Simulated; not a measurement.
Rn III, 84 electrons, occupied as [Hg] 6p4. Method: scalar-relativistic Kohn-Sham, PBE, spin-polarised, spherical densities, finite nucleus; open shells are filled with parallel spins first (spin-orbit coupling, left out, can overturn this in heavy ions); Fermi nuclear charge, rms radius 5.6915 fm; computed with a radial shooting solver on a logarithmic mesh with Libxc functionals.

Normalised radial functions P(r) = r R(r), r in bohr:

r	5d up
0.001233	0.0000
0.001671	0.0001
0.002247	0.0001
0.003046	0.0003
0.004095	0.0007
0.005505	0.0015
0.007461	0.0033
0.01003	0.0071
0.01349	0.0150
0.01828	0.0313
0.02457	0.0615
0.03304	0.1142
0.04478	0.1983
0.0602	0.3028
0.08159	0.3925
0.1097	0.3797
0.1475	0.1779
0.1999	-0.2124
0.2687	-0.5456
0.3613	-0.4995
0.4896	0.0480
0.6583	0.7383
0.8851	1.0998
1.2	0.9509
1.613	0.5539
2.186	0.2129
2.939	0.0525
3.951	0.0072
5.354	0.0004
7.199	0.0000

5d up: eigenvalue -66.161 eV, 2 radial nodes at r = 0.171, 0.480 bohr, <r> = 1.07 bohr, 90 % of the charge inside 1.59 bohr.

Run time: the run behind this took 0.28 s of wall time on one thread (processor not recorded).
